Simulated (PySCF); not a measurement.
# Magnetic susceptibility: `O=C=C1CC(=O)[SiH2]O1`, C₄H₄O₃Si

Molfile (atoms numbered from 1):
```
C4H4O3Si
     RDKit          3D

 12 12  0  0  0  0  0  0  0  0999 V2000
    3.4822   -0.4580   -0.1440 O   0  0  0  0  0  0  0  0  0  0  0  0
    2.3136   -0.4307   -0.1517 C   0  0  0  0  0  0  0  0  0  0  0  0
    1.0196   -0.2996   -0.1156 C   0  0  0  0  0  0  0  0  0  0  0  0
    0.3609    0.9485    0.4241 C   0  0  0  0  0  0  0  0  0  0  0  0
   -1.1494    0.7606    0.3119 C   0  0  0  0  0  0  0  0  0  0  0  0
   -1.9321    1.6020    0.6687 O   0  0  0  0  0  0  0  0  0  0  0  0
   -1.4436   -0.9786   -0.4601 Si  0  0  0  0  0  4  0  0  0  0  0  0
    0.1616   -1.2886   -0.5665 O   0  0  0  0  0  0  0  0  0  0  0  0
    0.6487    1.8392   -0.1400 H   0  0  0  0  0  0  0  0  0  0  0  0
    0.6177    1.1261    1.4716 H   0  0  0  0  0  0  0  0  0  0  0  0
   -2.0176   -0.9107   -1.7951 H   0  0  0  0  0  0  0  0  0  0  0  0
   -2.0605   -1.9110    0.4708 H   0  0  0  0  0  0  0  0  0  0  0  0
  1  2  2  0
  2  3  2  0
  3  4  1  0
  4  5  1  0
  5  6  2  0
  5  7  1  0
  7  8  1  0
  8  3  1  0
  4  9  1  0
  4 10  1  0
  7 11  1  0
  7 12  1  0
M  END
```

Level of theory: GIAO PBE0/pcSseg-1 magnetisability, rotational g tensor and spin-rotation constants, non-relativistic, gas phase (PySCF 2.14.0). Geometry: GFN2-xTB.

(1) What are the magnetisability and the molar susceptibility?

(2) Split it along the inertial axes a, b, c into diamagnetic and paramagnetic parts about the centre of mass, with the quadrupole moment.

(3) And the rotational g tensor?

## Answers

(1) Isotropic -782 × 10⁻³⁰ J/T², or -47.1 × 10⁻⁶ cm³/mol; principal values -948, -857, -542 × 10⁻³⁰ J/T², anisotropy 369 × 10⁻³⁰ J/T² (root of half the summed squared differences of the principal values). The susceptibility is in cgs units.

(2) 
| axis | χ (10⁻⁶ cm³/mol) | diamagnetic (10⁻⁶ cm³/mol) | paramagnetic (10⁻⁶ cm³/mol) | summed x² of all electrons (Å²) | quadrupole Θ (D Å) |
| --- | --- | --- | --- | --- | --- |
| a | -37.3 | -432.5 | 395.2 | 229.0 | -12.03 |
| b | -47.0 | -1036.6 | 989.6 | 86.6 | +5.28 |
| c | -57.1 | -1338.7 | 1281.6 | 15.4 | +6.75 |

Anisotropies 2χaa − χbb − χcc = +29.5 and 2χbb − χaa − χcc = +0.4 × 10⁻⁶ cm³/mol. Θ is traceless in Buckingham's convention.

(3) 
| axis | rotational constant (GHz) | g | nuclear part | electronic part |
| --- | --- | --- | --- | --- |
| a | 3.5397 | -0.0911 | 0.5661 | -0.6573 |
| b | 1.1783 | -0.0306 | 0.5172 | -0.5478 |
| c | 0.8987 | -0.0194 | 0.5216 | -0.5411 |

Asymmetric top; isotopes 12C, 1H, 16O, 28Si; no vibrational averaging.

The PySCF run behind this (12 atoms in its input) needed 34 s of wall time on one thread of Arm Neoverse N1, with a peak memory of 0.74 GiB. The host was shared with other jobs.
